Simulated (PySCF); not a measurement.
One ligand Y is varied and pulled off as a radical: Zn(Cl)1–Y. Isolated molecules, 0 K electronic values unless said otherwise. One relaxed conformer stands for each flexible species; it need not be the lowest. Multiplicities are imposed; where one is given, others were not computed. Strings in code marks are SMILES.

The HOMO from two functionals at the same geometries (r2SCAN-D4/def2-SVP), both in PySCF: PBE-D3(BJ)/def2-TZVP and TPSSh-D3(BJ)/def2-TZVP. 

```json
[
 {"species": "Y = F ([Zn(Cl)(F)])", "PBE-D3(BJ)/def2-TZVP (eV)": "-7.97"},
 {"species": "Y = Br", "PBE-D3(BJ)/def2-TZVP (eV)": "-7.47"},
 {"species": "Y = OH ([Zn(Cl)(OH)])", "PBE-D3(BJ)/def2-TZVP (eV)": "-7.03"},
 {"species": "Y = NH2", "PBE-D3(BJ)/def2-TZVP (eV)": "-6.06"},
 {"species": "Y = CH3 ([Zn(Cl)(CH3)])", "PBE-D3(BJ)/def2-TZVP (eV)": "-7.28"},
 {"species": "Y = OCH3 ([Zn(Cl)(OCH3)])", "PBE-D3(BJ)/def2-TZVP (eV)": "-6.25"},
 {"species": "Y = N(CH3)2 ([Zn(Cl)(N(CH3)2)])", "PBE-D3(BJ)/def2-TZVP (eV)": "-4.91"}
]
```

Task: What does TPSSh-D3(BJ)/def2-TZVP give for each?

Result: 
- Y = F ([Zn(Cl)(F)]): -8.62
- Y = Br: -8.07
- Y = OH ([Zn(Cl)(OH)]): -7.74
- Y = NH2: -6.64
- Y = CH3 ([Zn(Cl)(CH3)]): -7.92
- Y = OCH3 ([Zn(Cl)(OCH3)]): -6.94
- Y = N(CH3)2 ([Zn(Cl)(N(CH3)2)]): -5.46
Over these rows, drawn at random from the members with no instability flagged (it was tested for open shells, ions and some series alone), PBE minus TPSSh-D3(BJ): mean +0.63 eV, from +0.54 eV to +0.71 eV.
